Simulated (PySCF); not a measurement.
The multiplicity was assumed; other spin states weren't computed. The geometry has S4 symmetry (within 0.05 Å) and had no frequency check at the DFT level, so a distortion to lower symmetry isn't ruled out.

Delta-SCF ions had no search for a lower state. 

# C4CuF12 (charge -1) (charge -1, multiplicity 1)

Computed with TPSSh-D3(BJ)/def2-SVPD // PBE-D3(BJ)/def2-SVP in PySCF.

The HOMO is -3.72 eV, the vertical detachment energy (Delta-SCF) comes out as 5.90 eV and the charge on the central atom (meta-Löwdin) is 0.89 e. The total energy comes out as -2989.9514 Ha and the cost is very roughly 70 core-minutes.

Bonded distances (Å): Cu1–C2 2.011, Cu1–C6 2.011, Cu1–C10 2.011, Cu1–C14 2.011, C2–F3 1.374, C2–F4 1.365, C2–F5 1.371, C6–F7 1.374, C6–F8 1.371, C6–F9 1.365, C10–F11 1.365, C10–F12 1.371, C10–F13 1.374, C14–F15 1.374, C14–F16 1.371, C14–F17 1.365. Bond angles (°): C2–Cu1–C6 90.5, C2–Cu1–C10 169.0, C2–Cu1–C14 90.5, C6–Cu1–C10 90.5, C6–Cu1–C14 169.0, C10–Cu1–C14 90.5, Cu1–C2–F3 111.8, Cu1–C2–F4 113.9, Cu1–C2–F5 114.7, F3–C2–F4 106.1, F3–C2–F5 103.8, F4–C2–F5 105.7, Cu1–C6–F7 111.8, Cu1–C6–F8 114.7, Cu1–C6–F9 113.9, F7–C6–F8 103.8, F7–C6–F9 106.1, F8–C6–F9 105.7, Cu1–C10–F11 113.9, Cu1–C10–F12 114.7, Cu1–C10–F13 111.8, F11–C10–F12 105.7, F11–C10–F13 106.1, F12–C10–F13 103.8, Cu1–C14–F15 111.8, Cu1–C14–F16 114.7, Cu1–C14–F17 113.9, F15–C14–F16 103.8, F15–C14–F17 106.1, F16–C14–F17 105.7.
Charge -1, spin multiplicity 1.
